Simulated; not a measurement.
Input (SVWN5/def2-TZVP):

Input:
```yaml
crystal:
  periodic: [false, false, false]
  atoms:
    - {symbol: Ag, position_ang: [-0.00000000, -0.00000000, -1.29830898]}
    - {symbol: Ag, position_ang: [0.00000000, 0.00000000, 1.29830898]}
basis:
  gaussian:
    orbitals: def2-TZVP
hamiltonian:
  xc: {name: SVWN5}
relax: {f_tol: 0.003, max_steps: 100}
```

Output:

```
WARN dft: RAYON_NUM_THREADS=1 ignored (pool sized by the plan → 1); use --threads N
Functional definition: SVWN5
integrals: 0.02 GiB planned
706 factors; their error is unknown
mean field: 0.17 GiB planned
mean field evaluation 1: about -7984.5506 eV, gradient 3.4e1 eV
mean field evaluation 2: about -7977.8494 eV, gradient 7.8e1 eV
mean field evaluation 4: about -7986.5802 eV, gradient 1.9e0 eV
mean field evaluation 8: about -7986.5855 eV, gradient 2.1e-3 eV
mean field -7986.58552127 eV, -293.5016044045 hartree, gradient 1.2e-5 eV, S^2 0.000000; 0 other end points of the search recorded, 0 dependent functions left out
the calculation of the forces begins
reference -7986.58555841 eV, -293.5016057694 hartree; 19, 19 occupied and 61, 61 virtual orbitals, 706 factors
relax step   1: F+E_penalty+E_count = -7986.58552127 eV  Δ(F+E_penalty+E_count) = +0.000e0 eV  max|allowed force component| = 6.927e-1 eV/Å  Δτ_max = 0.0000 Å  (25 SCF iters, accepted)
these checks for a lower state are left out or cut short: starts, cluster_reference, orbital_swaps, neighbouring_geometries, increment
integrals: 0.02 GiB planned
706 factors; their error is unknown
mean field: 0.17 GiB planned
mean field evaluation 16: about -7986.6262 eV, gradient 3.9e-2 eV
mean field -7986.62406242 eV, -293.5030207657 hartree, gradient 6.8e-6 eV, S^2 0.000000; 0 other end points of the search recorded, 0 dependent functions left out
the calculation of the forces begins
reference -7986.62409945 eV, -293.5030221265 hartree; 19, 19 occupied and 61, 61 virtual orbitals, 706 factors
relax step   2: F+E_penalty+E_count = -7986.62406242 eV  Δ(F+E_penalty+E_count) = -3.854e-2 eV  max|allowed force component| = 1.347e-2 eV/Å  Δτ_max = 0.0507 Å  (28 SCF iters, accepted)
these checks for a lower state are left out or cut short: starts, cluster_reference, orbital_swaps, neighbouring_geometries, increment
integrals: 0.02 GiB planned
706 factors; their error is unknown
mean field: 0.17 GiB planned
mean field -7986.62407242 eV, -293.5030211332 hartree, gradient 1.6e-5 eV, S^2 0.000000; 0 other end points of the search recorded, 0 dependent functions left out
the calculation of the forces begins
reference -7986.62410945 eV, -293.5030224939 hartree; 19, 19 occupied and 61, 61 virtual orbitals, 706 factors
relax step   3: F+E_penalty+E_count = -7986.62407242 eV  Δ(F+E_penalty+E_count) = -1.000e-5 eV  max|allowed force component| = 3.551e-3 eV/Å  Δτ_max = 0.0010 Å  (26 SCF iters, accepted)
these checks for a lower state are left out or cut short: starts, cluster_reference, orbital_swaps, neighbouring_geometries, increment
integrals: 0.02 GiB planned
706 factors; their error is unknown
mean field: 0.17 GiB planned
mean field evaluation 32: about -7986.6241 eV, gradient 1.1e-5 eV
mean field -7986.62407316 eV, -293.5030211604 hartree, gradient 1.1e-5 eV, S^2 0.000000; 0 other end points of the search recorded, 0 dependent functions left out
the calculation of the forces begins
reference -7986.62411019 eV, -293.5030225211 hartree; 19, 19 occupied and 61, 61 virtual orbitals, 706 factors
relax step   4: F+E_penalty+E_count = -7986.62407316 eV  Δ(F+E_penalty+E_count) = -7.403e-7 eV  max|allowed force component| = 1.245e-4 eV/Å  Δτ_max = 0.0002 Å  (18 SCF iters, accepted)
integrals: 0.02 GiB planned
706 factors; their error is unknown
mean field: 0.17 GiB planned
mean field -7986.62407316 eV, -293.5030211604 hartree, gradient 1.0e-5 eV, S^2 0.000000; 1 other end points of the search recorded, 0 dependent functions left out
the calculation of the forces begins
reference -7986.62411019 eV, -293.5030225211 hartree; 19, 19 occupied and 61, 61 virtual orbitals, 706 factors
Total energy: -7986.62411019 eV, -293.5030225211 hartree
Atom 0 at     0.000000     0.000000    -1.246837 Å, force     0.000000     0.000000    -0.000124 eV/Å
Atom 1 at    -0.000000    -0.000000     1.246837 Å, force    -0.000000    -0.000000     0.000124 eV/Å
Dipole moment:    -0.000000     0.000000    -0.000000 e Å
```
